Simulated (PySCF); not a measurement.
Geometry (Å), atoms numbered from 1 in this order:
```xyz
17

Ga    0.716   -0.010    0.502
C     0.323   -0.059    2.422
H    -0.756    0.054    2.601
H     0.846    0.748    2.958
H     0.645   -1.017    2.859
C     2.410    0.001   -0.485
H     2.228   -0.097   -1.566
H     3.061   -0.828   -0.168
H     2.955    0.942   -0.314
O    -0.399    1.429   -0.279
C    -1.428    1.260   -0.988
C    -1.988    0.042   -1.386
C    -1.445   -1.199   -1.032
O    -0.418   -1.407   -0.330
H    -1.931    2.186   -1.327
H    -2.886    0.059   -2.003
H    -1.961   -2.104   -1.404
```

Geometry: PBE0-D3(BJ)/def2-SVP; GIAO shifts from PySCF 2.14.0 with density-fitted response routines, gas phase, non-relativistic, averaged over equivalent atoms.

At PBE/pcSseg-1 (pcSseg-2 on Ga) (227 basis functions, 2.5 min wall time on 1 thread of an Intel Xeon, shared host):
```tsv
atoms	δ (ppm)
Ga1	408.4
C11/C13	182.3
C12	107.9
C2/C6	-7.6
H15/H17	8.02
H16	5.13
H3/H4/H5/H7/H8/H9	-0.14
O10/O14	352.3
```

Chemical shifts δ = σref − σ; ⁷¹Ga (1747.17 ppm) against [Ga(H2O)6]3+; ¹³C (180.03 ppm), ¹H (31.20 ppm) vs TMS; ¹⁷O (334.63 ppm) against H2O, all at this level.

What do these become at B3LYP/pcSseg-1 (pcSseg-2 on Ga)?

## Answers


```json
{"atoms": "Ga1", "δ at B3LYP/pcSseg-1 (pcSseg-2 on Ga)": "415.0", "change": "+6.6"}
{"atoms": "C11/C13", "δ at B3LYP/pcSseg-1 (pcSseg-2 on Ga)": "188.8", "change": "+6.5"}
{"atoms": "C12", "δ at B3LYP/pcSseg-1 (pcSseg-2 on Ga)": "106.7", "change": "-1.2"}
{"atoms": "C2/C6", "δ at B3LYP/pcSseg-1 (pcSseg-2 on Ga)": "-8.3", "change": "-0.7"}
{"atoms": "H15/H17", "δ at B3LYP/pcSseg-1 (pcSseg-2 on Ga)": "8.02", "change": "+0.00"}
{"atoms": "H16", "δ at B3LYP/pcSseg-1 (pcSseg-2 on Ga)": "5.06", "change": "-0.07"}
{"atoms": "H3/H4/H5/H7/H8/H9", "δ at B3LYP/pcSseg-1 (pcSseg-2 on Ga)": "-0.17", "change": "-0.03"}
{"atoms": "O10/O14", "δ at B3LYP/pcSseg-1 (pcSseg-2 on Ga)": "345.1", "change": "-7.2"}
```

Scale: ⁷¹Ga (1798.95 ppm) against [Ga(H2O)6]3+; ¹³C (179.24 ppm), ¹H (31.38 ppm) vs TMS; ¹⁷O (334.04 ppm) vs H2O (reference shieldings calculated alike).

The largest change is at O10/O14 (oxygen bonded to C, Ga). Cost: 227 basis functions, 110 s wall time on 1 thread of an Intel Xeon, shared host. The order of the carbon signals is the same at both levels.

Relativistic effects, spin–orbit coupling among them, are left out; they matter for Ga and for the light atoms bonded to it. Unscaled 17O shifts of doubly bonded oxygen tend to come out too high, by tens of ppm or more. Experimental scales use liquid or dissolved standards, which lie at an offset from isolated H2O (liquid H2O: subtract about 36 ppm).
